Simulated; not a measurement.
Species: Sg II. Configuration: [Rn] 5f14 6d3 7s2. All-electron calculation, non-relativistic Kohn-Sham, Slater X-alpha with alpha = 0.646, spin-polarised, spherical densities, point nucleus; open shells are filled with parallel spins first (spin-orbit coupling, left out, can overturn this in heavy ions); relativity is left out, which matters for an element this heavy. Program: a radial shooting solver on a logarithmic mesh with Libxc functionals.

Unscreened Slater integrals over Kohn-Sham orbitals (cm^-1). They are taken over the spin-up orbitals.

F0(7s,7s): 58575
F0(7s,6d): 68824
G2(7s,6d): 15297
F0(7s,6p): 72259
G1(7s,6p): 5024.3
F0(7s,5f): 75814
G3(7s,5f): 2548.3
F0(6d,6d): 97503
F2(6d,6d): 51691
F4(6d,6d): 34415
F0(6d,6p): 111070
F2(6d,6p): 55744
G1(6d,6p): 66009
G3(6d,6p): 41211
F0(6d,5f): 123050
F2(6d,5f): 34335
F4(6d,5f): 16669
G1(6d,5f): 11971
G3(6d,5f): 10521
G5(6d,5f): 8395.0
F0(6p,6p): 134010
F2(6p,6p): 73577
F0(6p,5f): 159990
F2(6p,5f): 59582
G2(6p,5f): 26171
G4(6p,5f): 21107
F0(5f,5f): 242210
F2(5f,5f): 122660
F4(5f,5f): 81301
F6(5f,5f): 60215

Derived for the open shells (J is the average intra-shell exchange parameter used in DFT+U). 6d: Racah B = F2/49 - 5 F4/441 = 664.7 cm^-1, C = 35 F4/441 = 2731 cm^-1, C/B = 4.11, F4/F2 = 0.666, J = (F2 + F4)/14 = 6150 cm^-1.

Time and hardware: the calculation behind this took 0.32 s of wall time on one thread (processor not recorded).
